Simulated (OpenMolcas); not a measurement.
Cr2+ (d4) in a complex was computed by SS-CASPT2, IPEA 0.25 Eh, imaginary shift 0.1 Eh with the d shell active (OpenMolcas, ANO-RCC-VDZP on the metal). Its lowest spin-free states, and all those of the highest spin:

```csv
2S+1,Degeneracy,E (cm-1)
5,2,0
5,1,8000
5,2,8480
3,2,13690
3,1,13960
3,1,14150
3,1,14430
3,2,14440
3,2,14530
3,2,15320
3,1,15810
3,2,15890
```

Problem. Is the site octahedral, tetrahedral or cube-like, axial, or of lower symmetry?

Solution. The states with 2S+1 = 5 have orbital degeneracies 2, 1, 2. There are pairs but no triples, so the site is axial: not cubic, but with a proper or improper axis of order three or more. The run had Cr2+ with 3 ligands (cyanide (C-bound)) in trigonal planar coordination (D3h) at 1.91 Å. A charge of +0.333 e stands 2.4 Å behind each ligand. Ligand basis ANO-RCC-VDZP.

Roots that are degenerate in the reference are averaged as groups; the widest CASPT2 spread within a group is 480 cm-1 (the 2-fold group of multiplicity 1 near 44700 cm-1 above the lowest state of its run). Shifts and gaps below about the spread of the groups concerned are not significant. Over all roots computed the reference weight is 0.67 to 0.69; a low but even weight reflects the number of correlated electrons. An orbital doublet at a regular site is open to a Jahn-Teller distortion, which this geometry leaves out. The least metal-like active orbital is 83 % on the metal (Löwdin) and no ligand orbital is active, so the numbers are rough. Ligand-to-metal charge-transfer states are missing. With cyanide B can be far above the real value. With no ligand orbital active B as a rule stays too high, so bands that hang on it stand too high and its fall with covalency is understated. No π* orbital is active, which lowers the field, and the bond length is a model value, so 10Dq can be off either way by tens of per cent, and charge-transfer states below the high d-d states are missing. No measured value stands beside these numbers; the geometry was imposed, not optimised, and the real ion may take another.

The OpenMolcas run behind this (7 atoms in its input) needed 6.6 min (wall time) on one thread of Arm Neoverse V2. The command was `OMP_NUM_THREADS=1 MOLCAS_MEM=2457 MOLCAS_PROJECT=a pymolcas a.inp > a.log`. The host was shared with other jobs, which can slow a run.
